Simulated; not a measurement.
The numbers below are computed, except where a source is named.
Kinetic energies: the exact non-interacting value of the Kohn-Sham orbitals and orbital-free approximations, in hartree. Species: Lu+ [Xe] 4f14 6s2; Hg [Hg]; Tl+ [Hg]. Level of theory: non-relativistic Kohn-Sham, LDA (Slater exchange, Perdew-Wang correlation), spin-polarised, spherical densities, point nucleus (a radial shooting solver on a logarithmic mesh with Libxc functionals). Every spin shell is full or empty, so the densities are truly spherical. Functionals are evaluated on that one density, not self-consistently.

functional          Lu+       Hg      Tl+
exact           13842.7  18398.1  18950.5
Thomas-Fermi      13169    17548    18079
von Weizsacker   5104.5   6508.9   6676.3
TF + vW/9         13737    18271    18821
TF + vW/5         14190    18850    19414
LC94              13836    18400    18954
APBEK             13840    18405    18959
revAPBEK          13860    18430    18984
Thakkar           13731    18253    18801
DePristo-Kress    13807    18360    18912

Time and hardware: 3 timed runs behind this needed 0.41 to 0.42 s of wall time each, on one thread (processor not recorded).
